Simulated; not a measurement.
def2 core potentials replace the inner electrons of Sn.

Z-matrix (Å, degrees):
```
Sn
O 1 2.0033
Sn 2 1.9907 1 118.79
O 3 1.9945 2 104.91 1 55.07
O 3 1.9949 2 104.82 1 -54.83
Sn 5 1.9949 3 118.25 2 54.88
O 6 1.9907 5 104.82 3 -54.92
O 6 1.9945 7 104.95 1 -55.01
Sn 8 1.9954 6 118.19 7 54.79
O 9 1.9885 8 104.79 6 -54.70
H 6 1.7009 7 114.24 1 179.89
H 3 1.7009 2 114.23 1 -179.82
H 9 1.7010 10 114.52 1 -179.96
C 1 2.1667 2 116.00 3 -177.36
H 14 1.1019 1 104.16 2 -54.92
C 14 1.5292 15 110.19 1 116.90
H 16 1.1009 14 112.15 15 -55.47
H 16 1.1020 17 107.95 14 123.13
H 16 1.1044 17 107.87 18 115.74
C 14 1.5294 15 110.23 16 126.38
H 20 1.1011 14 112.09 15 54.15
H 20 1.1017 21 107.94 14 -123.09
H 20 1.1043 21 107.76 22 -115.86
```
Charge 0, spin multiplicity 1.

Task: Estimate the HOMO, total energy and HOMO–LUMO gap that CAM-B3LYP-D3(BJ)/def2-SVP // B3LYP-D3(BJ)/def2-SVP returns for this input.

Result: 
| Quantity | Value |
|---|---|
| HOMO | -9.09 eV |
| total energy | -1428.3393 Ha |
| HOMO–LUMO gap | 8.42 eV |
